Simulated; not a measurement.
U4+, 88 electrons, occupied as [Rn] 5f2. Method: scalar-relativistic Kohn-Sham, Slater X-alpha with alpha = 0.601, spin-polarised, spherical densities, finite nucleus; open shells are filled with parallel spins first (spin-orbit coupling, left out, can overturn this in heavy ions); Fermi nuclear charge, rms radius 5.8571 fm; computed with a radial shooting solver on a logarithmic mesh with Libxc functionals.

Unscreened Slater integrals over Kohn-Sham orbitals (cm^-1). They are taken over the spin-up orbitals.

| integral | value |
|---|---|
| F0(5f,5f) | 147680 |
| F2(5f,5f) | 73792 |
| F4(5f,5f) | 48076 |
| F6(5f,5f) | 35225 |
| F0(5f,6p) | 124750 |
| F2(5f,6p) | 58240 |
| G2(5f,6p) | 41037 |
| G4(5f,6p) | 30161 |
| F0(5f,6s) | 140340 |
| G3(5f,6s) | 47183 |
| F0(5f,5d) | 174260 |
| F2(5f,5d) | 81254 |
| F4(5f,5d) | 51793 |
| G1(5f,5d) | 94846 |
| G3(5f,5d) | 58447 |
| G5(5f,5d) | 41639 |
| F0(6p,6p) | 113250 |
| F2(6p,6p) | 62275 |
| F0(6p,6s) | 122600 |
| G1(6p,6s) | 77215 |
| F0(6p,5d) | 137280 |
| F2(6p,5d) | 47035 |
| G1(6p,5d) | 14261 |
| G3(6p,5d) | 13625 |
| F0(6s,6s) | 136120 |
| F0(6s,5d) | 159620 |
| G2(6s,5d) | 28399 |
| F0(5d,5d) | 223010 |
| F2(5d,5d) | 118220 |
| F4(5d,5d) | 80500 |

Derived for the open shells (J is the average intra-shell exchange parameter used in DFT+U). 5f: F4/F2 = 0.652, F6/F2 = 0.477, J = (286 F2 + 195 F4 + 250 F6)/6435 = 6105 cm^-1.

Cost: the calculation behind this took 0.3 s on one thread (processor not recorded).
